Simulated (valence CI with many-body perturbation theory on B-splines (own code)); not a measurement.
## Questions on Cm LXXXIV

Level of theory: relativistic CI+MBPT: three valence electrons over a frozen Dirac-Fock core [Ne], a basis of 11 s, 11 p, 9 d, 7 f, 5 g, 2 h, 1 i functions for each j, with the one-electron correlation potential Σ1 (screened to all orders), the two-electron term Σ2, the three-electron term Σ3, Breit, model QED; selected single and double excitations, second order for the rest (own B-spline code, finite nucleus).

No measured spectrum was set against this ion. As an estimate, large intervals hold to a few tenths of a per cent, small ones and those within an open d or f shell to about a per cent.

Levels are named by their leading jj configuration (3d3/2^4 stands for four electrons in 3d with j = 3/2), which in mixed levels can hold well under half, so a name can repeat and another be missing.

Rates and lifetimes use the calculated energies. Strong lines usually hold to 10 to 20 %, long lifetimes can be off by a factor of two.

(1) What is the ground level?

(2) How well does LS coupling describe the low levels?

(3) Among levels below 3899.7 eV, which E1 lines absorb most strongly from the ground level?

(4) Where does the other parity begin?

(5) What are the static dipole polarisabilities of the lowest levels?

Answers

(1) (3s^2 3p1/2) J=1/2, composition 100 % 3s²3p ²P°, g = 0.630.

(2) Among the lowest 20 levels the leading LS term, summed over configurations, holds 60 % on average. For single configurations the figures are 56 % in LS and 93 % in jj coupling. Terms mix most in the J = 3/2 level at 1904.9 eV, where the leading one holds 36 %.

(3) to (3s^2 3d3/2) J=3/2 at 0.7534 nm, f = 0.806; to (3s 3p1/2 3p3/2) J=1/2 at 0.7764 nm, f = 0.302; to (3s 3p1/2 3p3/2) J=3/2 at 0.7864 nm, f = 0.0893.

(4) At (3s 3p1/2^2) J=1/2, 261.9 eV.

(5) (3s^2 3p1/2) J=1/2 0.000667 bohr³, of which the core gives 1.31e-05.

Timing: the calculation behind this took 78 s of wall time on one thread of Arm Neoverse V2. The host was shared with other jobs, which can slow a run.
